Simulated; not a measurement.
`[CH3][Ge]([OH])([F])[F]` + CH₃SH → `C[S][Ge]([CH3])([F])[F]` + H₂O at 600 K and 1 bar (ligand exchange at a Ge–O bond).

Gas-phase electronic energies from the program, PBE0-D4/def2-TZVP geometries. CCSD(T)/CBS is the MP2 limit (def2-TZVPP, def2-QZVPP) plus CCSD(T) − MP2 in def2-TZVPP, frozen cores. This one scheme is used for every species. For Ge outer-core shells are correlated without core-valence functions, which leaves a few kJ/mol of doubt a bond. Scalar relativity is left out up to krypton. Each species was taken in one conformer, which may not be the lowest.

```csv
species,CCSD(T)/CBS energy (Eh),H − E (kJ/mol),S (J/(mol·K))
`[CH3][Ge]([OH])([F])[F]`,-2391.46120,206.7,446.4
CH₃SH,-438.22835,152.3,296.8
`C[S][Ge]([CH3])([F])[F]`,-2753.31091,289.3,523.5
H₂O,-76.37941,76.8,212.8
```

H − E and S are ideal-gas, rigid-rotor, harmonic terms from PBE0-D4/def2-TZVP, for one conformer and one mirror image of each species. 1 Eh = 2625.50 kJ/mol, R = 8.31446 J/(mol·K).

**Question.** By hand: ΔE, ΔH, ΔS and ΔG.

**Answer.** ΔE = (-2753.31091) + (-76.37941) − (-2391.46120) − (-438.22835) = -0.00077 Eh = -2.0 kJ/mol. Δ(H − E) = 289.3 + 76.8 − 206.7 − 152.3 = 7.1, so ΔH = 5.1 kJ/mol. ΔS = 523.5 + 212.8 − 446.4 − 296.8 = -6.9 J/(mol·K). ΔG = 5.1 − 600 × (-6.9)/1000 = 9.2 kJ/mol.

**Question.** By hand: the equilibrium constant, and the temperature at which ΔG would vanish if ΔH and ΔS stayed fixed.

**Answer.** log₁₀ K = −ΔG/(RT ln 10) = -0.8. ΔH and −TΔS have one sign here, so there is no such temperature.

TΔS isn't small against ΔH here. A doubt of 5 kJ/mol in ΔE shifts log₁₀ K by 0.4 here. Other conformers and mirror images would add mixing entropy, several J/(mol·K) or more a flexible species. Modes under 60 cm⁻¹, often nearly free rotors, make the harmonic entropy too high. These are equilibria of isolated gas molecules and say nothing of rates. Largest T1 diagnostic: 0.012 (customary marks: 0.02 for closed shells, 0.045 for open ones).

ΔS is within the doubt of such terms, so its sign, and with it that verdict, could turn.

Wall times of runs on species here (3 to 12 atoms): PBE0-D4/def2-TZVPP single point (4 runs), 0.2 to 3.3 s each on 2 to 4 threads, plus one NVIDIA H100 GPU for one of the runs; CCSD(T)/def2-QZVPP single point (2 runs), 1.4 to 14 s each on 2 to 4 threads; MP2/def2-QZVPP single point (2 runs), 10 to 16 s each on 3 to 4 threads, plus one NVIDIA H100 GPU for one of the runs; PBE0-D4/def2-TZVP vibrational analysis (4 runs), 0.8 s to 2.1 min each on 2 to 4 threads, plus one NVIDIA H100 GPU for one of the runs. The processor was Intel Xeon 6975P-C (where recorded). Some hosts and some GPUs were shared, so the times are rough. The program was a development build.
